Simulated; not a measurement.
Results of a calculation; reference values are marked as such.
Ionisation ladder of carbon, from C I to C VI. Each ion is in the ground configuration listed by NIST, and IE = E(next ion) - E(this ion), with E = 0 for the bare nucleus. Code: a radial shooting solver on a logarithmic mesh with Libxc functionals. Model: Dirac Kohn-Sham, PBE, spin-unpolarised, spherical densities, point nucleus; open shells fill j = l - 1/2 first.

C I: configuration [He] 2s2 2p2; IE, Delta-SCF (eV) 10.865; -e(HOMO) (eV) 5.288; HOMO 2p1/2; <r> HOMO (bohr) 1.80; IE, NIST (eV) 11.260; kind exp.; error (eV) -0.395
C II: configuration [He] 2s2 2p1; IE, Delta-SCF (eV) 24.164; -e(HOMO) (eV) 17.010; HOMO 2p1/2; <r> HOMO (bohr) 1.50; IE, NIST (eV) 24.383; kind exp.; error (eV) -0.219
C III: configuration [He] 2s2; IE, Delta-SCF (eV) 48.194; -e(HOMO) (eV) 40.378; HOMO 2s1/2; <r> HOMO (bohr) 1.36; IE, NIST (eV) 47.888; kind exp.; error (eV) +0.306
C IV: configuration [He] 2s1; IE, Delta-SCF (eV) 63.884; -e(HOMO) (eV) 56.105; HOMO 2s1/2; <r> HOMO (bohr) 1.28; IE, NIST (eV) 64.494; kind exp.; error (eV) -0.609
C V: configuration [He]; IE, Delta-SCF (eV) 399.51; -e(HOMO) (eV) 357.73; HOMO 1s1/2; <r> HOMO (bohr) 0.268; IE, NIST (eV) 392.09; kind theory; error (eV) +7.4
C VI: configuration 1s1; IE, Delta-SCF (eV) 481.03; -e(HOMO) (eV) 441.66; HOMO 1s1/2; <r> HOMO (bohr) 0.254; IE, NIST (eV) 489.99; kind theory; error (eV) -9.0

Reference values: NIST Atomic Spectra Database (exp. = measured, semi-emp. = semi-empirical, theory = theoretical value adopted there). The ionisation energy per charge of the ion left behind rises most, in proportion, at C V ([He]), from 15.971 to 79.902 eV. Against the entries that are not theoretical the mean signed error is -1.2 % and the largest -3.5 %. Spin polarisation and multiplet splitting are left out, so open shells lie too high by an amount that depends on their filling.

Beside tabulated values, note that spin-unpolarised runs miss the spin-polarisation part of the exchange energy of open shells.

Run times: 6 timed runs behind this needed 0.02 to 3.5 s of wall time each (median 0.03 s), on one thread (processor not recorded).
